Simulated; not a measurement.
Valence configurations of At+. Calculated with a radial shooting solver on a logarithmic mesh with Libxc functionals: scalar-relativistic Kohn-Sham, PBEsol, spin-polarised, spherical densities, point nucleus; open shells are filled with parallel spins first (spin-orbit coupling, left out, can overturn this in heavy ions). Energies are relative to [Hg] 6p4; eigenvalues in eV for spin up.

\begin{tabular}{lrrrrrr}
valence & E (eV) & moment (Bohr magnetons) & e(4f) & e(5d) & e(6p) & e(6s) \\ \hline
[Hg] 6p4 & 0.000 & 2 & -203.52 & -48.628 & -15.079 & -28.438 \\
[Xe] 4f14 5d9 6s2 6p5 & 36.083 & 2 & -210.50 & -53.876 & -16.145 & -30.503 \\
[Xe] 4f14 5d8 6s2 6p6 & 75.070 & 2 & -217.47 & -59.055 & -17.160 & -32.479 \\
[Xe] 4f14 5d10 6s1 6p5 & 13.600 & 2 & -205.34 & -50.337 & -15.778 & -29.554 \\
[Xe] 4f14 5d9 6s1.5 6p5.5 & 43.227 & 2 & -211.38 & -54.697 & -16.478 & -31.033 \\
[Xe] 4f14 5d9.5 6s2 6p4.5 & 17.679 & 2 & -207.01 & -51.262 & -15.620 & -29.483 \\
[Xe] 4f14 5d8.5 6s2 6p5.5 & 55.214 & 2 & -213.98 & -56.473 & -16.658 & -31.501 \\
[Xe] 4f14 5d9 6s1 6p6 & 50.401 & 2 & -212.25 & -55.510 & -16.809 & -31.558 \\
\end{tabular}

NIST lists [Hg] 6p4 as the ground configuration; this level of theory agrees among the configurations tried. The energies are those of spherical high-spin densities, not of single terms.

Run times: 8 timed runs behind this took 0.34 to 0.37 s of wall time each (median 0.36 s), on one thread (processor not recorded).
